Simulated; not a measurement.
Compare A (`C[SiH](F)CO`) with its isomer B (`C[SiH](O)CF`).

Gas-phase electronic energies from the program, PBE0-D4/def2-TZVP geometries. CBS: MP2 limit from def2 TZ/QZ plus the TZ coupled-cluster correction, frozen cores. Functionals use def2-TZVPP. B3LYP here is the variant with VWN-RPA as its local correlation; programs differ in this. Each species was taken in one conformer, which may not be the lowest.

A:

Z-matrix (Å, degrees):
```
C
Si 1 1.855
H 1 1.093 2 111.3
H 1 1.092 2 110.9 3 120.6
H 1 1.094 2 110.4 3 -120.0
F 2 1.613 1 109.2 3 -60.4
C 2 1.879 1 113.4 3 56.0
H 2 1.485 1 111.8 3 -177.8
O 7 1.422 2 111.7 1 -170.4
H 7 1.095 2 109.9 1 71.4
H 7 1.101 2 110.8 1 -45.5
H 9 0.961 7 108.3 2 52.8
```

B:

```xyz
12

C    -0.4708    0.1998    1.5357
Si   -0.1839   -0.6479   -0.0954
O     1.1518   -1.6141   -0.0753
C     0.0027    0.6599   -1.4508
F     1.1085    1.4655   -1.1459
H    -0.5164   -0.5268    2.3500
H     0.3320    0.9093    1.7521
H    -1.4129    0.7549    1.5222
H    -1.3171   -1.5384   -0.4565
H     2.0011   -1.1824    0.0302
H    -0.8750    1.3104   -1.5333
H     0.1801    0.2096   -2.4330
```

Task: Which is lower in electronic energy at CCSD(T)/CBS, and by how much? (Estimate.)

Result: the program gave: A, by 44.0 kJ/mol.

Task: Give E(B) − E(A) in kJ/mol with PBE-D4, B3LYP, HF/def2-TZVPP, MP2/def2-TZVPP, CCSD/def2-TZVPP, B2PLYP, r2SCAN-D4. (Estimate.)

Result: The calculation gave: PBE-D4 42.3, B3LYP 41.3, HF/def2-TZVPP 39.7, MP2/def2-TZVPP 45.1, CCSD/def2-TZVPP 43.2, B2PLYP 42.4, r2SCAN-D4 42.3. None reverses the order clearly.

Largest T1 diagnostic: 0.011.

In def2-TZVPP, CCSD(T) changes the Hartree–Fock value by +3.5 kJ/mol (the triples alone add +0.1 kJ/mol) and MP2 changes it by +5.4 kJ/mol.

Wall-clock times of runs on species here (12 atoms): PBE-D4/def2-TZVPP single point (2 runs), 2.6 to 2.9 s each; PBE0-D4/def2-TZVPP single point (2 runs), 3 to 3.4 s each; r2SCAN-D4/def2-TZVPP single point (2 runs), 4.6 to 4.9 s each; PBE0-D4/def2-TZVP relaxation (2 runs), 31 to 34 s each; CCSD(T)/def2-TZVPP single point (2 runs), 2.1 to 3.6 min each; PBE0-D4/def2-TZVP vibrational analysis, 2.9 min. They ran on 4 threads of Arm Neoverse V1 or Intel Xeon Platinum 8259CL. The hosts were shared with other jobs. The program was a development build.
